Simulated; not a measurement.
Species: H$_{6}$GeSn, SMILES `[SnH3][GeH3]` with one electron removed (charge 1, multiplicity 2), formula H₆GeSn.

How many basis functions does the program with frozen-core CCSD(T)/def2-TZVPP // B3LYP-D3(BJ)/def2-TZVP use, how many core orbitals are frozen, and how many electrons are correlated?

182 basis functions and 13 frozen orbitals, which leaves 33 correlated electrons (filled d shells below the valence shell are correlated). Core time is of the order of minutes.
